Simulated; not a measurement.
Coupled-cluster diagnostics for BeMe(NMe2) (C3H9BeN).

Geometry of the singlet (PBE-D4/def2-SVP):

```xyz
14

Be    0.694   -0.140    0.650
C     1.916   -0.363    1.785
H     1.918   -1.379    2.236
H     1.837    0.359    2.628
H     2.926   -0.208    1.345
N    -0.406    0.072   -0.377
C    -1.728    0.567   -0.043
C    -0.245   -0.200   -1.792
H    -1.967    1.521   -0.575
H    -1.818    0.766    1.046
H    -2.531   -0.162   -0.314
H     0.776   -0.576   -2.014
H    -0.968   -0.970   -2.158
H    -0.405    0.713   -2.417
```

Correlated methods freeze 4 core orbitals.

Question: Estimate the CCSD(T) correlation energy, the shares of MP2 and (T), T1 and the reference's ⟨S²⟩ for: charge 0, singlet, own geometry in def2-TZVP; and the rough time on 2 threads of Arm Neoverse N1 on a shared host.

Answer: 
```json
{"state": "charge 0, singlet, own geometry", "basis": "def2-TZVP", "correlation (eV)": "-23.982", "MP2 share (%)": "90.1", "(T) share (%)": "3.5", "T1": "0.010", "⟨S²⟩ (pure)": "0.00 (0.00)", "wall time": "3.3 min"}
```
Customary marks for T1 are 0.02 (closed shells), 0.045 (open shells) and about 0.05 (3d metals). T1 stays under 0.02 throughout.
